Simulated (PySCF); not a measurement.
Isomers of C3H6OSi.

All values: PBE0/6-31G (PySCF) at PBE0-D3(BJ)/def2-SVP geometries, gas phase, one conformer each.

Question: Rank by HOMO energy, lowest first.
A. `[CH2:1]=[CH:2][SiH2:3][CH:4]=[O:5]` with C1–C2–Si3–C4 113°, C2–Si3–C4–O5 108°
B. `[SiH3:1][O:2][CH:3]1[CH:4]=[CH:5]1` with Si1–O2–C3–C4 153°
C. `CC1=CO[SiH2]1`
D. `[CH2:1]=[CH:2][C:3](=[O:4])[SiH3:5]` with C1–C2–C3–O4 179°

Answer: B (-7.35 eV), D (-6.88 eV), A (-6.73 eV), C (-6.34 eV).

Question: Rank by the lowest IAO charge on any atom, highest value first.
A. `CC1=CO[SiH2]1`
B. `[SiH3:1][O:2][CH:3]1[CH:4]=[CH:5]1` with Si1–O2–C3–C4 153°
C. `[CH2:1]=[CH:2][C:3](=[O:4])[SiH3:5]` with C1–C2–C3–O4 179°
D. `[CH2:1]=[CH:2][SiH2:3][CH:4]=[O:5]` with C1–C2–Si3–C4 113°, C2–Si3–C4–O5 108°

Answer: C (-0.352 e), D (-0.396 e), A (-0.579 e), B (-0.598 e).

Question: Rank by the highest IAO charge on any atom, highest value first.
A. `[SiH3:1][O:2][CH:3]1[CH:4]=[CH:5]1` with Si1–O2–C3–C4 153°
B. `[CH2:1]=[CH:2][SiH2:3][CH:4]=[O:5]` with C1–C2–Si3–C4 113°, C2–Si3–C4–O5 108°
C. `CC1=CO[SiH2]1`
D. `[CH2:1]=[CH:2][C:3](=[O:4])[SiH3:5]` with C1–C2–C3–O4 179°

Answer: C (+0.837 e), A (+0.679 e), B (+0.571 e), D (+0.357 e).

All values together:

```tsv
SMILES	μ (D)	HOMO (eV)	LUMO (eV)	lowest IAO charge (e)	highest IAO charge (e)	lowest Hirshfeld charge (e)	highest Hirshfeld charge (e)
C=C[SiH2]C=O	2.91	-6.73	-1.34	-0.396 (C)	+0.571 (Si)	-0.205 (O)	+0.300 (Si)
[SiH3]OC1C=C1	1.51	-7.35	0.28	-0.598 (O)	+0.679 (Si)	-0.278 (O)	+0.366 (Si)
C=CC(=O)[SiH3]	3.07	-6.88	-1.86	-0.352 (O)	+0.357 (Si)	-0.220 (O)	+0.261 (Si)
CC1=CO[SiH2]1	2.26	-6.34	-0.10	-0.579 (O)	+0.837 (Si)	-0.266 (O)	+0.403 (Si)
```

Conformers: `[CH2:1]=[CH:2][SiH2:3][CH:4]=[O:5]` with C1–C2–Si3–C4 113°, C2–Si3–C4–O5 108°; `[SiH3:1][O:2][CH:3]1[CH:4]=[CH:5]1` with Si1–O2–C3–C4 153°; `[CH2:1]=[CH:2][C:3](=[O:4])[SiH3:5]` with C1–C2–C3–O4 179°.

Run times: 4 timed runs behind this (PBE0/6-31G NMR shielding; inputs of 11 atoms) took 3.8 to 5.1 s of wall time each, on one thread of Arm Neoverse V1 or Arm Neoverse V2. The hosts were shared with other jobs, which can slow a run.
